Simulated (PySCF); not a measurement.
A series of related molecules.

All values: PBE0/pcSseg-1 (PySCF) at GFN2-xTB geometries, gas phase, one conformer each.

Problem. Rank by the highest Hirshfeld charge on any atom, highest value first.
A. `C=CCNC(=O)CC`
B. `C=CCNC(=O)[SiH3]`
C. `C=CCNC(=O)C=O`
D. `C=C[SiH2]NC(C)=O`
E. `C=CCNC(=O)[SiH2]C`

Solution. D (+0.369 e), E (+0.340 e), B (+0.313 e), A (+0.176 e), C (+0.153 e).

Problem. Rank by dipole moment, lowest first.
A. `[CH2:1]=[CH:2][CH2:3][NH:4][C:5](=[O:6])[CH:7]=[O:8]` with C1–C2–C3–N4 129°, C2–C3–N4–C5 119°, C3–N4–C5–O6 1°, N4–C5–C7–O8 2°
B. `[CH2:1]=[CH:2][CH2:3][NH:4][C:5](=[O:6])[SiH3:7]` with C1–C2–C3–N4 129°, C2–C3–N4–C5 122°, C3–N4–C5–O6 1°
C. `[CH2:1]=[CH:2][CH2:3][NH:4][C:5](=[O:6])[SiH2:7][CH3:8]` with C1–C2–C3–N4 127°, C2–C3–N4–C5 120°, C3–N4–C5–O6 3°, N4–C5–Si7–C8 -112°
D. `[CH2:1]=[CH:2][SiH2:3][NH:4][C:5]([CH3:6])=[O:7]` with C1–C2–Si3–N4 24°, C2–Si3–N4–C5 180°, Si3–N4–C5–C6 -179°

Solution. A (2.17 D), C (3.19 D), B (3.36 D), D (3.76 D).

All values together:

| SMILES | formula | μ (D) | HOMO (eV) | LUMO (eV) | lowest IAO charge (e) | highest IAO charge (e) | lowest Hirshfeld charge (e) | highest Hirshfeld charge (e) |
| --- | --- | --- | --- | --- | --- | --- | --- | --- |
| C=CCNC(=O)[SiH2]C | C5H11NOSi | 3.19 | -6.84 | -0.21 | -0.712 (C) | +0.717 (Si) | -0.287 (O) | +0.340 (Si) |
| C=CCNC(=O)CC | C6H11NO | 3.46 | -7.22 | 0.07 | -0.508 (O) | +0.429 (C) | -0.280 (O) | +0.176 (C) |
| C=C[SiH2]NC(C)=O | C4H9NOSi | 3.76 | -7.54 | -0.51 | -0.616 (N) | +0.900 (Si) | -0.270 (O) | +0.369 (Si) |
| C=CCNC(=O)[SiH3] | C4H9NOSi | 3.36 | -6.96 | -0.26 | -0.492 (O) | +0.551 (Si) | -0.284 (O) | +0.313 (Si) |
| C=CCNC(=O)C=O | C5H7NO2 | 2.17 | -7.52 | -2.28 | -0.485 (O) | +0.367 (C) | -0.278 (O) | +0.153 (C) |

Conformers: `[CH2:1]=[CH:2][CH2:3][NH:4][C:5](=[O:6])[SiH2:7][CH3:8]` with C1–C2–C3–N4 127°, C2–C3–N4–C5 120°, C3–N4–C5–O6 3°, N4–C5–Si7–C8 -112°; `[CH2:1]=[CH:2][CH2:3][NH:4][C:5](=[O:6])[CH2:7][CH3:8]` with C1–C2–C3–N4 -130°, C2–C3–N4–C5 -118°, C3–N4–C5–O6 -3°, N4–C5–C7–C8 151°; `[CH2:1]=[CH:2][SiH2:3][NH:4][C:5]([CH3:6])=[O:7]` with C1–C2–Si3–N4 24°, C2–Si3–N4–C5 180°, Si3–N4–C5–C6 -179°; `[CH2:1]=[CH:2][CH2:3][NH:4][C:5](=[O:6])[SiH3:7]` with C1–C2–C3–N4 129°, C2–C3–N4–C5 122°, C3–N4–C5–O6 1°; `[CH2:1]=[CH:2][CH2:3][NH:4][C:5](=[O:6])[CH:7]=[O:8]` with C1–C2–C3–N4 129°, C2–C3–N4–C5 119°, C3–N4–C5–O6 1°, N4–C5–C7–O8 2°.

Cost: 5 timed runs behind this (PBE0/pcSseg-1 NMR shielding; inputs of 15 to 19 atoms) took 31 to 44 s of wall time each (median 42 s), on one thread of Arm Neoverse N1 or Arm Neoverse V1. The hosts were shared with other jobs, which can slow a run.
